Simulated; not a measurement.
An input meant for B(NH2)3 (BN3H6) (charge 0, singlet; atoms displaced at random, 0.08 Å in each coordinate; with a point charge).

```yaml
crystal:
  periodic: [false, false, false]
  atoms:
    - {symbol: B, position_ang: [0.132345, 0.072657, -0.023737]}
    - {symbol: N, position_ang: [1.440250, 0.011256, -0.184929]}
    - {symbol: H, position_ang: [2.012309, -0.849528, -0.102701]}
    - {symbol: H, position_ang: [2.089328, 0.673089, -0.044918]}
    - {symbol: N, position_ang: [-0.782300, 1.237439, -0.128880]}
    - {symbol: H, position_ang: [-1.580424, 1.293757, 0.231725]}
    - {symbol: H, position_ang: [-0.313387, 2.161700, -0.074672]}
    - {symbol: N, position_ang: [-0.736933, -1.228616, 0.145483]}
    - {symbol: H, position_ang: [-0.417744, -2.153081, 0.006200]}
    - {symbol: H, position_ang: [-1.693256, -1.398378, -0.014233]}
basis:
  gaussian: {orbitals: 6-31G, nuclear_model: gaussian, point_charges: [{charge: 1.00, position_ang: [5.996, 0.140, -0.930]}]}
total_charge: 5
magnetization: {spin_polarized: true, initial_magnetization: 1}
hamiltonian: {xc: {name: B3LYP5}}
accuracy: high
output: {forces: true}
```

```sh
$ dft run in.yaml --threads 2 --pin off --events-out ev --progress --plain --max-ram 4352MiB
```

Output, abridged:

```
Functional definition: B3LYP5
1303 factors; integrals over basis functions are off by at most 3.9e-9 eV
mean field evaluation 1: about -5091.2982 eV, gradient 6.6e1 eV
mean field evaluation 2: about -5082.0047 eV, gradient 6.8e1 eV
mean field evaluation 4: about -5109.5126 eV, gradient 5.6e0 eV
mean field evaluation 8: about -5109.8070 eV, gradient 5.0e-1 eV
mean field evaluation 16: about -5109.9731 eV, gradient 2.0e-3 eV
mean field evaluation 32: about -5109.9731 eV, gradient 1.9e-7 eV
mean field -5109.97314942 eV, -187.7880495769 hartree, gradient 2.3e-8 eV, S^2 0.755261; 0 other end points of the search recorded, 0 dependent functions left out
reference -5109.97317620 eV, -187.7880505610 hartree; 14, 13 occupied and 34, 35 virtual orbitals, 1303 factors
Total energy: -5109.97317620 eV, -187.7880505610 hartree
Atom 0 at     0.132345     0.072657    -0.023737 Å, force    -7.212073    -1.420046    -0.116601 eV/Å
Atom 1 at     1.440250     0.011256    -0.184929 Å, force     3.840920    -4.147813    -0.011990 eV/Å
Atom 2 at     2.012309    -0.849528    -0.102701 Å, force     1.681543    -2.846347    -0.581094 eV/Å
Atom 3 at     2.089328     0.673089    -0.044918 Å, force     5.444726     6.529008     0.358457 eV/Å
Atom 4 at    -0.782300     1.237439    -0.128880 Å, force    10.254842     1.971267    -2.139235 eV/Å
Atom 5 at    -1.580424     1.293757     0.231725 Å, force   -13.893415     1.216184     4.138472 eV/Å
Atom 6 at    -0.313387     2.161700    -0.074672 Å, force     0.462138     4.134920    -1.207818 eV/Å
Atom 7 at    -0.736933    -1.228616     0.145483 Å, force     1.638472     0.727211    -0.611446 eV/Å
Atom 8 at    -0.417744    -2.153081     0.006200 Å, force     2.594074    -5.911160     0.325639 eV/Å
Atom 9 at    -1.693256    -1.398378    -0.014233 Å, force    -6.913384    -0.315543     0.205662 eV/Å
Dipole moment:    -0.263946    -0.154394     0.103502 e Å
```

Task: What is wrong with this run?

Result: The charge is far from what the species holds (5 typed, 0 meant). The calculation finished and met its thresholds. The result belongs to that input, not to the species as meant.

Run time: the run behind this (10 atoms in its input) took 5.5 s on 2 threads of Arm Neoverse V2. The host was shared, so the time is rough. The program was a development build.
